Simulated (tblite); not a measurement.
C₄H₉NOSi₂.
Numbering: `[N:1]#[C:2][C@H:3]1[CH2:4][O:5][SiH2:6][CH2:7][SiH2:8]1` (hydrogens: H9 on C3; H10, H11 on C4; H12, H13 on Si6; H14, H15 on C7; H16, H17 on Si8)

Computed with GFN2-xTB (tblite), gas phase: L-BFGS steps from a force-field or distance-geometry start until the largest atomic force falls under 0.01 eV/Å.

Step 43: E = -642.4539 eV
```
atom  x, y, z in Å  |  force x, y, z in eV/Å
N1      3.2621   -1.7531   -0.3533   -0.016   0.001  -0.008
C2      2.2034   -1.3362   -0.4838    0.013   0.003  -0.008
C3      0.8941   -0.7814   -0.6114   -0.002   0.004   0.004
C4     -0.0784   -1.5592    0.2879   -0.001   0.002  -0.009
O5     -1.3848   -1.0777    0.2258   -0.004  -0.002   0.001
Si6    -1.9315    0.3987    0.6195   -0.018  -0.003   0.018
C7     -0.8280    1.6953   -0.2391    0.021  -0.003  -0.005
Si8     0.9666    1.0977   -0.1727    0.035  -0.003   0.001
H9      0.5748   -0.8951   -1.6526   -0.013   0.010   0.014
H10    -0.1226   -2.6071   -0.0341    0.030  -0.021   0.023
H11     0.2849   -1.5357    1.3240   -0.011   0.016  -0.014
H12    -1.8743    0.6289    2.0673   -0.003  -0.008  -0.002
H13    -3.2747    0.3012    0.0764   -0.035  -0.004  -0.004
H14    -1.1407    1.7989   -1.2771    0.011   0.007  -0.025
H15    -0.9249    2.6799    0.2079   -0.004   0.012   0.022
H16     1.5395    1.2123    1.1733   -0.009  -0.002  -0.013
H17     1.8277    1.7446   -1.1681    0.003  -0.009   0.005
```

Step 44: E = -642.4542 eV
```
atom  x, y, z in Å  |  force x, y, z in eV/Å
N1      3.2630   -1.7531   -0.3598   -0.011  -0.005  -0.006
C2      2.2036   -1.3372   -0.4864    0.005   0.015  -0.010
C3      0.8943   -0.7813   -0.6105   -0.003  -0.005   0.006
C4     -0.0773   -1.5582    0.2904   -0.004  -0.006  -0.013
O5     -1.3841   -1.0780    0.2252   -0.003   0.001   0.009
Si6    -1.9319    0.3981    0.6180   -0.022   0.002   0.013
C7     -0.8269    1.6954   -0.2384    0.004   0.005  -0.005
Si8     0.9672    1.0976   -0.1720    0.022  -0.019  -0.006
H9      0.5716   -0.8951   -1.6508   -0.008   0.012   0.018
H10    -0.1212   -2.6063   -0.0304    0.035  -0.026   0.025
H11     0.2848   -1.5335    1.3272   -0.013   0.021  -0.024
H12    -1.8790    0.6279    2.0660   -0.001  -0.007   0.000
H13    -3.2740    0.3001    0.0720   -0.032  -0.003  -0.004
H14    -1.1403    1.8012   -1.2762    0.016   0.003  -0.023
H15    -0.9233    2.6796    0.2098   -0.005   0.008   0.023
H16     1.5388    1.2126    1.1732    0.002   0.000   0.008
H17     1.8276    1.7422   -1.1674    0.018   0.005  -0.012
```

**Question.** Estimate the geometry and energy of step 45. (The exact step hangs on the optimiser's Hessian estimate; all steps are aligned on step 44, rigid shifts and turns removed.)

**Answer.** E = -642.4544 eV, largest force 0.050 eV/Å
```
atom  x, y, z in Å  |  force x, y, z in eV/Å
N1      3.2640   -1.7532   -0.3675   -0.002  -0.011  -0.004
C2      2.2038   -1.3381   -0.4898   -0.007   0.025  -0.012
C3      0.8945   -0.7812   -0.6094   -0.005  -0.013   0.005
C4     -0.0761   -1.5571    0.2932   -0.009  -0.015  -0.013
O5     -1.3832   -1.0783    0.2246   -0.004   0.003   0.016
Si6    -1.9328    0.3975    0.6165   -0.021   0.008  -0.002
C7     -0.8254    1.6955   -0.2377   -0.016   0.012  -0.003
Si8     0.9683    1.0973   -0.1713   -0.001  -0.028  -0.012
H9      0.5675   -0.8949   -1.6484   -0.002   0.012   0.017
H10    -0.1187   -2.6060   -0.0253    0.035  -0.027   0.024
H11     0.2845   -1.5305    1.3305   -0.012   0.026  -0.027
H12    -1.8846    0.6268    2.0644    0.001  -0.006   0.004
H13    -3.2738    0.2987    0.0668   -0.024  -0.002  -0.001
H14    -1.1395    1.8040   -1.2754    0.023   0.000  -0.012
H15    -0.9214    2.6794    0.2125   -0.004  -0.003   0.019
H16     1.5380    1.2129    1.1732    0.013   0.001   0.030
H17     1.8279    1.7394   -1.1669    0.034   0.019  -0.028
```

The energy changes by -0.0003 eV. The first-order estimate −F·Δx gives -0.0004 eV and the mean of the old and new forces, exact on a quadratic surface, -0.0003 eV. The step makes an angle of 76° with the force vector and moves no atom by more than 0.008 Å.

What follows is the cost of the whole relaxation. Time: 1.7 s wall. Hardware: one thread, Intel Xeon at 2.50 GHz (x86_64), no GPU (shared host).
